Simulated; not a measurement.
Am, configuration [Rn] 5f6 6d1 7s2 (not the ground configuration).

Calculated with a radial shooting solver on a logarithmic mesh with Libxc functionals: Dirac Kohn-Sham, PBE, spin-unpolarised, spherical densities, point nucleus; open shells are shared between the two j in proportion to 2j + 1.

Energy parts (hartree):
total: -30520.8282
kinetic: 38180.3152
electron-nucleus: -79509.0630
Hartree: 11316.2298
exchange-correlation: -508.3102

Orbitals (lengths in bohr, moments of r in powers of bohr):
1s1/2: occ. 2; eigenvalue (hartree) -4606.194; <1/r> 130.7; small-component weight 1.38e-01
2s1/2: occ. 2; eigenvalue (hartree) -870.8958; <1/r> 33.25; small-component weight 3.27e-02
2p1/2: occ. 2; eigenvalue (hartree) -840.2998; <1/r> 33.10; small-component weight 3.28e-02
2p3/2: occ. 4; eigenvalue (hartree) -674.9650; <1/r> 23.65; small-component weight 2.73e-02
3s1/2: occ. 2; eigenvalue (hartree) -222.1816; <1/r> 12.04; small-component weight 1.13e-02
3p1/2: occ. 2; eigenvalue (hartree) -208.3384; <1/r> 11.92; small-component weight 1.12e-02
3p3/2: occ. 4; eigenvalue (hartree) -169.9157; <1/r> 9.416; small-component weight 9.60e-03
3d3/2: occ. 4; eigenvalue (hartree) -148.4069; <1/r> 9.320; small-component weight 9.50e-03
3d5/2: occ. 6; eigenvalue (hartree) -140.7635; <1/r> 8.834; small-component weight 9.10e-03
4s1/2: occ. 2; eigenvalue (hartree) -57.76027; <1/r> 5.160; small-component weight 4.14e-03
4p1/2: occ. 2; eigenvalue (hartree) -51.47605; <1/r> 5.042; small-component weight 4.03e-03
4p3/2: occ. 4; eigenvalue (hartree) -41.29593; <1/r> 4.183; small-component weight 3.41e-03
4d3/2: occ. 4; eigenvalue (hartree) -31.41749; <1/r> 4.007; small-component weight 3.20e-03
4d5/2: occ. 6; eigenvalue (hartree) -29.56741; <1/r> 3.836; small-component weight 3.05e-03
4f5/2: occ. 6; eigenvalue (hartree) -16.56670; <1/r> 3.581; small-component weight 2.71e-03
4f7/2: occ. 8; eigenvalue (hartree) -16.07126; <1/r> 3.517; small-component weight 2.65e-03
5s1/2: occ. 2; eigenvalue (hartree) -13.08800; <1/r> 2.312; small-component weight 1.37e-03
5p1/2: occ. 2; eigenvalue (hartree) -10.59251; <1/r> 2.197; small-component weight 1.27e-03
5p3/2: occ. 4; eigenvalue (hartree) -8.08748; <1/r> 1.875; small-component weight 1.05e-03
5d3/2: occ. 4; eigenvalue (hartree) -4.45193; <1/r> 1.656; small-component weight 8.52e-04
5d5/2: occ. 6; eigenvalue (hartree) -4.07808; <1/r> 1.590; small-component weight 8.04e-04
5f5/2: occ. 2.57143; eigenvalue (hartree) -0.24037; <1/r> 1.063; small-component weight 3.90e-04
5f7/2: occ. 3.42857; eigenvalue (hartree) -0.19462; <1/r> 1.031; small-component weight 3.70e-04
6s1/2: occ. 2; eigenvalue (hartree) -1.97418; <1/r> 0.9743; small-component weight 3.37e-04
6p1/2: occ. 2; eigenvalue (hartree) -1.24084; <1/r> 0.8626; small-component weight 2.69e-04
6p3/2: occ. 4; eigenvalue (hartree) -0.83353; <1/r> 0.7230; small-component weight 1.98e-04
6d3/2: occ. 0.4; eigenvalue (hartree) -0.09026; <1/r> 0.4291; small-component weight 6.79e-05
6d5/2: occ. 0.6; eigenvalue (hartree) -0.06988; <1/r> 0.3952; small-component weight 5.72e-05
7s1/2: occ. 2; eigenvalue (hartree) -0.16386; <1/r> 0.3232; small-component weight 3.87e-05

The highest occupied level is 6d5/2 at -1.902 eV. Summed over all electrons, <r^2> = 99.75 bohr^2, which gives a Langevin (diamagnetic) susceptibility term of -79 x 10^-6 cm^3/mol. The density falls to 0.001 e/bohr^3 at r = 5.25 bohr.

Timing: the run behind this took 0.32 s (wall time) on one thread (processor not recorded).
